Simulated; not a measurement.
Trial structure: C4H5Si (intended: SMILES C1=C[SiH]C=C1), all coordinates scaled by 1.25.

```xyz
10

C     -0.4568    -1.4359    -0.0409
C      1.2137    -1.1345    -0.2901
Si     1.5195     1.1315    -0.1524
C     -0.7033     1.5153     0.2291
C     -1.4874    -0.0094     0.2395
H     -0.9825    -2.6771    -0.0605
H      2.1040    -2.1192    -0.5060
H      2.9701     2.2072    -0.2854
H     -1.3626     2.6709     0.4256
H     -2.8146    -0.1487     0.4409
```
Charge 0, spin multiplicity 2.

Calculation: PBE0/def2-TZVP, unrestricted.

After 26 energy evaluations the energy has fallen by 275.9 kcal/mol and the intended bonds are there. Against the start: Newly counted as bonds: C1–H6 (1.35 → 1.09 Å), C2–Si3 (2.29 → 1.81 Å), C2–H7 (1.34 → 1.08 Å), Si3–C4 (2.29 → 1.81 Å), Si3–H8 (1.81 → 1.48 Å), C4–H9 (1.34 → 1.08 Å), C5–H10 (1.35 → 1.09 Å). The end point (Cs): minimum.

Final geometry:
Bonds (Å): C1–C2 1.362, C1–C5 1.459, C1–H6 1.086, C2–Si3 1.810, C2–H7 1.080, Si3–C4 1.810, Si3–H8 1.479, C4–C5 1.362, C4–H9 1.080, C5–H10 1.086; angles (°): C2–C1–C5 117.3, C2–C1–H6 122.9, C5–C1–H6 119.8, C1–C2–Si3 104.1, C1–C2–H7 123.5, Si3–C2–H7 132.3, C2–Si3–C4 96.9, C2–Si3–H8 128.7, C4–Si3–H8 128.7, Si3–C4–C5 104.1, Si3–C4–H9 132.3, C5–C4–H9 123.5, C1–C5–C4 117.3, C1–C5–H10 119.8, C4–C5–H10 122.9.

At the end point <S²> = 0.76. Bonds are judged by distance (1.2 times the sum of covalent radii, 1.32 for bridging hydrogen, 1.5 where pieces are held stiffly; atoms across a flat four-ring of two O, N, S or halogen bridges, and doubly bridged s-block atoms, are not joined).
